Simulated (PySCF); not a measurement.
The numbers below are computed, except where a source is named.
## SiGeH3ClF

The system: SiGeH3ClF, a small molecule (built as: Si site whose three back bonds go to GeH3, F, Cl); neutral, doublet. The structure, one conformer, was relaxed in the gas phase by PBE0-D3(BJ)/def2-SVP. No frequency run checks that it is a minimum.

SMILES: F[Si](Cl)[GeH3]

Coordinates in Å:
```
Si1     1.343   -0.065   -0.559
Ge2    -1.005   -0.125   -0.042
F3      2.101   -1.222    0.304
Cl4     2.074    1.757    0.113
H5     -1.690    0.930   -0.925
H6     -1.571   -1.519   -0.358
H7     -1.221    0.210    1.445
```

EPR values by unrestricted B3LYP, IGLO-III on Cl F Si, def2-TZVP-core on Ge, pcH-1 on H (-core: s and p functions uncontracted, three tight s functions added).

Q: Predict g and the largest hyperfine couplings. Where does the spin sit?

A: g = 2.0002, 2.0028, 2.0111. The spin sits on Si1 (73 %, bonded to 1 Cl + 1 F + 1 Ge) by Mulliken populations.
```
atom  isotope  isotropic (MHz)  dipolar, principal values (MHz)
 Si1     29Si           -721.5               -131.3, 63.8, 67.5
  F3      19F            136.9            -113.1, -108.0, 221.1
 Ge2     73Ge            -66.6                  -16.2, 7.6, 8.6
  H7       1H             67.2                   -2.6, 0.3, 2.3
 Cl4     35Cl             16.3               -19.1, -18.0, 37.1
  H5       1H             -3.5                  -2.9, -0.7, 3.7
```

Q: How do the isotropic couplings move with BHandHLYP?

A: Si1 -721.5 to -754.1 MHz, F3 136.9 to 165.4 MHz, Ge2 -66.6 to -65.5 MHz, H7 67.2 to 65.8 MHz.

Hyperfine couplings lack scalar relativity, which matters from Cu on.

Of two timed runs behind this (inputs of 7 atoms), the shorter took 89 s of wall time and the longer 1.7 min, on one thread of Arm Neoverse V2. The hosts were shared with other jobs.
